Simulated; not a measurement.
PBE against PBE0 for I3Si, multiplicity 2. Each level is taken at its own relaxed geometries (where no basis is named, def2-TZVP with def2 ECPs; DFT functionals carry a dispersion term only where D3 is named).

The structure compared is the lowest at PBE0 among those that both levels reach and that pass the checks made (modes over 15 cm⁻¹, clear bonding, no singlet with degenerate open orbitals and, where defined, T1 under 0.022 for singlets or 0.03 for open shells and <S²> within 0.1 of the pure value). Its geometry at PBE0:

```xyz
4

I     -1.8947    -1.3528    -0.1337
Si    -0.0040     0.0293     0.5684
I      2.1134    -0.9781    -0.1248
I     -0.2147     2.3016    -0.3098
```
Charge 0, spin multiplicity 2.

```csv
quantity,PBE,PBE0,PBE − PBE0
mean I–Si bond (Å),2.473,2.445,+0.028
highest mode (cm⁻¹),373,397,-24
harmonic zero-point energy (kcal/mol),1.76,1.87,-0.11
```

The ab initio and DFT runs are unrestricted. Only some starts were tried; other isomers or loose complexes may lie lower. Modes are matched by rank, not by symmetry. 

PBE0 is itself an approximate functional, so these are differences between two approximations. Differences are taken before rounding.
Like structures have the same bonds, angles within 12° and torsions within 30°; open shells and d-metal species must also agree within 0.045 Å and 12 % in the top mode, and such a diatomic may not be both longer by over 0.015 Å and stiffer by over 3 % at one level, to screen out the grossest mismatches of electronic state.
Spin–orbit coupling is left out, which matters for heavy atoms.
Bonds are judged by distance (1.2 times the sum of covalent radii, 1.32 for bridging hydrogen, 1.5 where pieces are held stiffly; atoms across a flat four-ring of two O, N, S or halogen bridges, and doubly bridged s-block atoms, are not joined).
